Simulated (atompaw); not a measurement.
**Logarithmic derivatives: hydrogen (H), PAW (atompaw)**

hydrogen (H), PAW, made with atompaw 4.2.0.5 (PBE, scalar-relativistic). Core none, reference 1s1. Waves: 1s (bound): rc 0.80 bohr; 1s channel at 4.15 Ry: rc 0.80 bohr; 2p channel at -0.05 Ry: rc 0.65 bohr. Local part: bessel scheme, radius 0.60 bohr. Core correction: none. Augmentation charge: besselshape compensation charge, radius 0.75 bohr; PAW radius 0.80 bohr; waves and projectors: modrrkj vanderbiltortho.

The phase is arctan(r·u′/u) with u = r·R(r), unwrapped; energies in Ry, scanned from -2 to 5 Ry. A pole is an energy at which the radial function vanishes at the test radius. The pseudo phase is shifted by a multiple of π to meet the all-electron one at the reference energy, and phase errors are pseudo minus all-electron; the curves can meet again beyond the range given. Levels narrower than the energy grid can be missing from the lists of poles.

| channel | radius (bohr) | reference energy (Ry) | poles, all-electron | poles, pseudo | unbroken range about the reference energy with phases within 0.05 rad | phase error 1 Ry above the reference energy (rad) |
| --- | --- | --- | --- | --- | --- | --- |
| s | 0.80 | -0.48 | none | none | the whole range | -0.000 |
| p | 0.80 | -0.05 | none | none | the whole range | +0.000 |

Phases in the p channel:

```json
{"E (Ry)": "-2.00", "all-electron": "1.092", "pseudo": "1.092"}
{"E (Ry)": "-1.52", "all-electron": "1.078", "pseudo": "1.078"}
{"E (Ry)": "-1.04", "all-electron": "1.063", "pseudo": "1.063"}
{"E (Ry)": "-0.56", "all-electron": "1.046", "pseudo": "1.046"}
{"E (Ry)": "-0.08", "all-electron": "1.029", "pseudo": "1.029"}
{"E (Ry)": "0.40", "all-electron": "1.010", "pseudo": "1.010"}
{"E (Ry)": "0.88", "all-electron": "0.989", "pseudo": "0.989"}
{"E (Ry)": "1.36", "all-electron": "0.966", "pseudo": "0.966"}
{"E (Ry)": "1.84", "all-electron": "0.942", "pseudo": "0.942"}
{"E (Ry)": "2.32", "all-electron": "0.914", "pseudo": "0.914"}
{"E (Ry)": "2.80", "all-electron": "0.884", "pseudo": "0.884"}
{"E (Ry)": "3.28", "all-electron": "0.851", "pseudo": "0.851"}
{"E (Ry)": "3.76", "all-electron": "0.813", "pseudo": "0.814"}
{"E (Ry)": "4.24", "all-electron": "0.772", "pseudo": "0.772"}
{"E (Ry)": "4.72", "all-electron": "0.726", "pseudo": "0.726"}
```

The atompaw run behind this took 0.2 s of wall time on one thread (processor not recorded).
